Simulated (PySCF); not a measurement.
All of these have the formula C6H6FN. Method used: TDDFT PBE0/def2-SVPD, vertical, gas phase, core orbitals frozen in the response (PySCF 2.14.0, density-fitted response routines). Geometries: GFN2-xTB; one conformer of each isolated species. Triplets are in the Tamm–Dancoff approximation. 'Strongest' means the level of largest summed f among the lowest 6 singlets; it needn't be the same kind of state in each.

**Question.** Rank by computed HOMO energy, lowest first.
A. `C=Cc1cc(F)c[nH]1`
B. `C=C/C(C)=C(/F)C#N`
C. `[H]/N=C1\[C@H](C#C)C[C@@H]1F`
D. `NC1=CC(F)=CC=C1`

**Answer.** C (-7.48 eV), B (-7.35 eV), D (-6.17 eV), A (-5.94 eV).

```tsv
SMILES	HOMO (eV)	gap (eV)	strongest (eV)	first f ≥ 0.01 (nm)	T1 (eV)	S1 mainly
[H]/N=C1\[C@H](C#C)C[C@@H]1F	-7.48	6.45	6.93	179	3.98	H→L (93%)
C=C/C(C)=C(/F)C#N	-7.35	5.21	5.04	246	2.76	H→L (97%)
Nc1cccc(F)c1	-6.17	5.96	6.55	252	3.92	H→L (84%)
C=Cc1cc(F)c[nH]1	-5.94	5.17	4.75	261	2.95	H→L (96%)
```

H and L stand for HOMO and LUMO.

Timing: 4 timed runs behind this (TDDFT PBE0/def2-SVPD; inputs of 14 atoms) took 25 to 31 s of wall time each, on one thread of various AMD EPYC, Arm Neoverse and Intel Xeon processors. The hosts were shared with other jobs, which can slow a run.
